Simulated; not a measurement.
A set of 12 reactions (group exchange), with CCSD(T)/CBS values in kJ/mol:

| reaction | ΔE |
| --- | --- |
| `[SiH3][O][SbH2]` + `CC[SiH3]` → `CC[SiH2][SbH2]` + `O[SiH3]` | -31.1 |
| `[BH2][SnH2][C]#C` + `CCOBF` → `[BH2][SnH2][BH]F` + `C#COCC` | 272.6 |
| `S[SiH]1BO1` + GeH₄ → `[GeH3][SiH]1BO1` + H₂S | 46.6 |
| `[SeH][SeH]` + `[CH3][AlH][CH]=N` → `[CH3][AlH][C](=N)[SeH]` + H₂Se | 0.8 |
| `O[C]1([AlH2])CC1` + BH₃ → `B[C]1([AlH2])CC1` + H₂O | -132.6 |
| `c1ccc(Sc2ccccc2)cc1` + `O=CF` → `O=C(F)c1ccccc1` + `Sc1ccccc1` | -34.3 |
| `C/C=C(\F)C=S` + CH₃SH → `C/C=C(\F)CS` + `C=S` | 24.9 |
| `OCB[SiH3]` + `[CH3][GaH2]` → `[CH3][GaH][BH]CO` + SiH₄ | -26.7 |
| `[BH2][AlH][CH3]` + `CC(O)(O)F` → `[BH2][AlH][OH]` + `CC(C)(O)F` | -145.9 |
| `N#[C][Sn]([F])([F])[F]` + CH₄ → `[CH3][Sn]([F])([F])[C]#N` + H–F | 22.5 |
| `OBB[SiH3]` + `CC#CNC` → `CC#CBO` + `CNB[SiH3]` | -284.3 |
| `C=N[SiH](C)Cl` + SiH₄ → `C=N[SiH]([SiH3])Cl` + CH₄ | 7.0 |

Program: an electronic-structure code. Geometries: PBE0-D4/def2-TZVP. ΔE: electronic, gas phase. CCSD(T)/CBS is the MP2 limit (def2-TZVPP, def2-QZVPP) plus CCSD(T) − MP2 in def2-TZVPP, frozen cores. This one scheme is used for every species. Double bonds are as drawn, so ΔE can hold a change between cis and trans. Functionals use def2-TZVPP. B3LYP here is the variant with VWN-RPA as its local correlation; programs differ in this. def2 core potentials past Kr. For Ga, Ge, Sb, Se, Sn outer-core shells are correlated without core-valence functions, which leaves a few kJ/mol of doubt a bond. Scalar relativity is left out up to krypton. Each species was taken in one conformer, which may not be the lowest. Close contacts that the SMILES don't draw, and that count in the energies: O···Ga 2.46 Å in `[CH3][GaH][BH]CO`.

Q: Give the mean, mean absolute and largest difference (level minus CCSD(T)/CBS, kJ/mol) for: PBE-D4, r2SCAN-D4, PBE0-D4, B3LYP-D4, ωB97X-V, PBE, B3LYP, HF/def2-TZVPP, MP2/def2-TZVPP, SCS-MP2/def2-TZVPP, CCSD/def2-TZVPP, CCSD(T)/def2-TZVPP, HF/def2-QZVPP, HF/CBS(def2). (An estimate is asked.)

A: The calculation gave: 
```
             level  mean  mean absolute  largest
            PBE-D4   0.0           11.8    -37.6
         r2SCAN-D4   1.7            8.7    -19.1
           PBE0-D4   0.5            9.2    -25.7
          B3LYP-D4   3.0            7.1    -16.6
           ωB97X-V   4.6            8.0     16.6
               PBE   0.9           12.7    -37.2
             B3LYP   4.5           10.3     16.7
     HF/def2-TZVPP  10.6           14.9     25.9
    MP2/def2-TZVPP  -0.4            6.0     11.2
SCS-MP2/def2-TZVPP   2.7            4.7      9.6
   CCSD/def2-TZVPP   1.4            3.2      8.2
CCSD(T)/def2-TZVPP   0.4            1.9      5.2
     HF/def2-QZVPP  11.6           15.8     25.6
      HF/CBS(def2)  11.7           16.0     25.8
```

The largest T1 diagnostic in the set is 0.016, for `C=S` (customary mark 0.02).

CCSD(T)/CBS is a level of theory with its own doubt, and the functionals carry their triple-zeta basis error, so these figures describe this set and don't rank the functionals.

Wall-clock times of runs on species here (2 to 23 atoms): PBE0-D4/def2-TZVPP single point (46 runs), 0.15 to 11 s each on 2 to 4 threads, plus one NVIDIA H100 GPU for 5 of the runs; B3LYP-D4/def2-TZVPP single point (46 runs), 0.25 to 16 s each on 2 to 4 threads, plus one NVIDIA H100 GPU for 5 of the runs; wB97X-V/def2-TZVPP single point (46 runs), 0.4 to 14 s each on 2 to 4 threads, plus one NVIDIA H100 GPU for 5 of the runs; CCSD(T)/def2-QZVPP single point (12 runs), 0.75 to 33 s each on 2 to 4 threads, plus one NVIDIA H100 GPU for one of the runs; MP2/def2-QZVPP single point (34 runs), 3.2 to 46 s each on 2 to 4 threads, plus one NVIDIA H100 GPU for 6 of the runs; PBE0-D4/def2-TZVP vibrational analysis (33 runs), 0.8 s to 4 min each on 2 to 4 threads, plus one NVIDIA H100 GPU for 3 of the runs. They ran on various AMD EPYC, Arm Neoverse and Intel Xeon processors (where recorded). Some hosts and some GPUs were shared, so the times are rough. The program was a development build.
